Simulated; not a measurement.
Consider the formal exchange of groups at the Se–Ga bond: `[Cl][Ga]([Cl])[SeH]` + `C[BH][GeH3]` → `C[B]([GeH3])[SeH]` + `[Cl][GaH][Cl]`.

Calculated with an electronic-structure code (gas phase, PBE0-D4/def2-TZVP geometries, no zero-point term in ΔE). CCSD(T)/CBS adds triple-zeta CCSD(T) − MP2 to the extrapolated MP2 energy (def2 sets, frozen cores). Functionals use def2-TZVPP. For Ga, Ge, Se outer-core shells are correlated without core-valence functions, which leaves a few kJ/mol of doubt a bond. Scalar relativity is left out up to krypton. One conformer a species, not always the lowest.

`[Cl][Ga]([Cl])[SeH]`:

```xyz
5

Cl    0.658   -0.843    2.403
Ga    0.016    0.004    0.562
Cl   -1.180    1.761    0.642
Se    0.617   -0.977   -1.428
H    -0.110    0.055   -2.180
```

`C[BH][GeH3]`:

```xyz
10

C    -0.497    0.175   -1.508
B    -0.721   -0.115   -0.004
Ge    0.787   -0.052    1.407
H    -1.372    0.565   -2.033
H    -0.326   -0.832   -1.931
H     0.390    0.761   -1.758
H    -1.810   -0.447    0.373
H     0.509    1.096    2.401
H     2.188    0.194    0.810
H     0.853   -1.346    2.243
```

`C[B]([GeH3])[SeH]`:

```xyz
11

C    -0.330    1.461   -0.082
B    -0.415   -0.094    0.008
Ge    1.291   -1.266    0.064
Se   -2.060   -1.067    0.075
H     0.242    1.751   -0.971
H     0.244    1.850    0.768
H    -1.293    1.975   -0.109
H     0.993   -2.774    0.148
H     2.163   -0.891    1.279
H     2.151   -1.026   -1.193
H    -2.985    0.080    0.015
```

`[Cl][GaH][Cl]`:

Cartesian coordinates in Å:
```
Cl 0.914 0.910 1.573
Ga 0.049 0.052 -0.170
Cl -1.418 -1.447 0.193
H 0.455 0.485 -1.596
```

Is it downhill or uphill in electronic energy at CCSD(T)/CBS, and by how much? (Best estimate.)

Computed: Nearly level: ΔE = +2.0 kJ/mol.

What do these levels give: ωB97M-V, B2PLYP, PBE, SCS-MP2/def2-TZVPP, HF/def2-QZVPP, HF/CBS(def2)? (Estimate.)

Computed: ωB97M-V 3.7, B2PLYP 6.1, PBE -1.4, SCS-MP2/def2-TZVPP 3.9, HF/def2-QZVPP 23.3, HF/CBS(def2) 23.2 kJ/mol.

Largest T1 diagnostic among the species: 0.012.

In def2-TZVPP, CCSD(T) changes the Hartree–Fock value by −22.7 kJ/mol (the triples alone add −3.8 kJ/mol) and MP2 changes it by −23.9 kJ/mol. From PBE to PBE0 (25 % exact exchange), in def2-TZVPP and without D4, ΔE moves by +4.6 kJ/mol.

Wall times of runs on species here (4 to 11 atoms): PBE0-D4/def2-TZVPP single point (4 runs), 3.1 to 4.4 s each; B97M-V/def2-TZVPP single point (3 runs), 6.5 to 14 s each; wB97M-V/def2-TZVPP single point (4 runs), 10 to 17 s each; PBE0-D4/def2-TZVP relaxation (4 runs), 16 to 72 s each; PBE0-D4/def2-TZVP vibrational analysis (3 runs), 53 s to 2.3 min each; CCSD(T)/def2-TZVPP single point (4 runs), 15 s to 5.5 min each. They ran on 2 to 4 threads of Arm Neoverse V1 or Arm Neoverse V2 (where recorded). Some hosts were shared, so the times are rough. The program was a development build.
